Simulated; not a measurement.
Reactions of C2H9AlSi (`C[SiH2][CH2][AlH2]`).

Gas-phase electronic energies from the program, PBE0-D4/def2-TZVP geometries. CCSD(T)/CBS is the MP2 limit (def2-TZVPP, def2-QZVPP) plus CCSD(T) − MP2 in def2-TZVPP, frozen cores. This one scheme is used for every species. Functionals use def2-TZVPP. For Br outer-core shells are correlated without core-valence functions, which leaves a few kJ/mol of doubt a bond. Scalar relativity is left out up to krypton. Each species was taken in one conformer, which may not be the lowest.

```tsv
reaction	PBE-D4 (kcal/mol)	ωB97X-V (kcal/mol)	B2PLYP (kcal/mol)	PBE0-D4 (kcal/mol)	CCSD(T)/CBS(def2) (kcal/mol)
`C[SiH2][CH2][AlH2]` + `C[SiH2]Br` → `CC[SiH2]Br` + `[AlH2][CH2][SiH3]`	12.8	12.4	12.5	12.8	12.7
`C[SiH2][CH2][AlH2]` + `FC(F)Br` → `C[SiH2]C(F)Br` + `F[CH2][AlH2]`	21.2	20.9	20.6	22.4	20.7
`C[SiH2][CH2][AlH2]` + `CC(O)CF` → `F[SiH2][CH2][AlH2]` + `CCC(C)O`	-37.4	-39.7	-41.5	-38.7	-42.3
`C[SiH2][CH2][AlH2]` + H₂O → `[OH][AlH2]` + `C[SiH2]C`	-29.4	-31.7	-33.6	-29.3	-30.6
```

Largest T1 diagnostic: 0.012, for `[OH][AlH2]`.

Wall-clock times of runs on species here: PBE0-D4/def2-TZVP vibrational analysis (11 runs), 0.8 s to 2.9 min each. They ran on 2 to 4 threads of various Arm Neoverse and Intel Xeon processors (where recorded). Some shared hosts; development build.
